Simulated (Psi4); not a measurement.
Input for Psi4:
```
memory 2 GB

molecule {
0 3
C     0.32343205   -1.45114136    0.22855053
C    -0.99286884   -1.11568154    0.16657007
C    -1.18254472    0.32015166    0.02544786
S     0.22826440    1.16986073   -0.10208143
C     1.22844908   -0.16950554   -0.10859619
H     0.65409237   -2.47191487    0.25657922
H    -1.71372455   -1.85320862    0.38020010
H    -2.12726033    0.84434103    0.08708815
H     2.30393572   -0.22119827   -0.12343028
}

set {
  basis sto-3g
  reference uks
}

optimize('b3lyp')
print_variables()
```

Question: Predict the total energy at the end of the optimisation from B3LYP/STO-3G in Psi4.

Answer: -1093.188757 Ry

Question: Estimate the nuclear repulsion energy at the geometry on which this B3LYP/STO-3G optimisation ends.

Answer: 194.3424 Eh

These values belong to triplet thiophene, an excited state (the ground state is a singlet). The SCF solution isn't shown to be the lowest triplet.
